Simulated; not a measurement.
Input file:

```yaml
crystal:
  periodic: [false, false, false]
  atoms:
    - { symbol: C, position_ang: [-0.279607, 0.571601, -0.365731] }
    - { symbol: O, position_ang: [1.213044, 0.026465, -0.177938] }
    - { symbol: Si, position_ang: [0.134664, -1.377576, -0.584642] }
    - { symbol: Br, position_ang: [-0.444314, -2.174441, 1.525598] }
    - { symbol: H, position_ang: [0.754404, 1.066315, 0.259384] }
    - { symbol: H, position_ang: [-0.436621, 1.189492, -1.260704] }
    - { symbol: H, position_ang: [-0.880368, 0.630143, 0.558333] }
basis:
  gaussian: { orbitals: def2-SVP }
hamiltonian:
  xc: pbe
phonons: {}
```

Launched with:

```bash
$ dft run input.yaml --threads 2 --pin off --max-ram 3072MiB --backend cpu --events-out ev --progress --plain --runs-dir out
```

Hardware: 2 threads of Arm Neoverse V1 (shared host).

Question: Roughly how long does this run take, and how much memory?

Answer: 40 s, with a peak of 0.12 GiB, for 0 ionic steps.
